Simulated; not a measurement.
[Re(1,7-C2B9H11)(CO)3]- (C₅H₁₁B₉O₃Re⁻). Total charge -1; singlet. Geometry PBE-D4/def2-SVP, basis def2-TZVP.

```xyz
29

B    -0.531    2.314    0.579
B    -1.720    0.997    0.760
B    -0.302    1.057    1.823
B     0.523    1.896   -0.803
B    -0.814   -0.495    1.113
B     1.080    1.616    0.859
B    -0.030    0.331   -1.479
B     1.408    0.390   -0.400
B    -1.211    1.520   -0.859
C     0.819   -0.041    1.161
C    -1.339   -0.131   -0.458
C     2.170   -2.508   -0.518
C     0.016   -2.602   -2.122
C    -0.228   -3.300    0.496
O     3.273   -2.914   -0.529
O    -0.265   -3.068   -3.163
O    -0.653   -4.199    1.119
Re    0.414   -1.742   -0.456
H     1.495   -0.465    1.916
H    -2.229   -0.620   -0.876
H    -0.806    3.456    0.882
H    -2.865    1.114    1.137
H    -0.351    1.219    3.022
H     1.018    2.749   -1.510
H    -1.351   -1.268    1.872
H     2.006    2.178    1.403
H    -0.096    0.197   -2.683
H     2.588    0.308   -0.670
H    -2.021    2.010   -1.616
```

```
run  HOMO (eV)  LUMO (eV)
  A      -2.52       1.45
  B      -2.35       1.29
  C      -3.30       2.15
  D      -5.24       5.24
```

In the def2 sets Re takes a core potential; there is no spin–orbit coupling. Single mean-field runs in def2-TZVP are fitted with def2-universal-jkfit.

Q: The runs used HF, PBE, PBE0, r2SCAN. Estimate which is which.

A: A r2SCAN (0 % exact exchange); B PBE (0 % exact exchange); C PBE0 (25 % exact exchange); D HF (100 % exact exchange). Exact exchange lowers occupied and raises empty levels; among semilocal functionals meta-GGAs tend to open the gap a little, and such runs are hard to tell apart. The gap grows from 3.65 eV (PBE) to 10.48 eV (HF).

Timing: 4 timed runs behind this (inputs of 29 atoms) took 2.7 to 4.9 s of wall time each, on one NVIDIA H100 GPU, with 2 threads of AMD EPYC 7R13. Among them: PBE-D4/def2-TZVP single point, 4.8 s. Launch command: `dft run in.yaml --threads 2 --pin off --events-out ev --progress --plain --max-ram 22528MiB --backend cuda --devices 0, --max-vram 18GiB`. The hosts and some GPUs were shared, so the times are rough. The program was a development build.
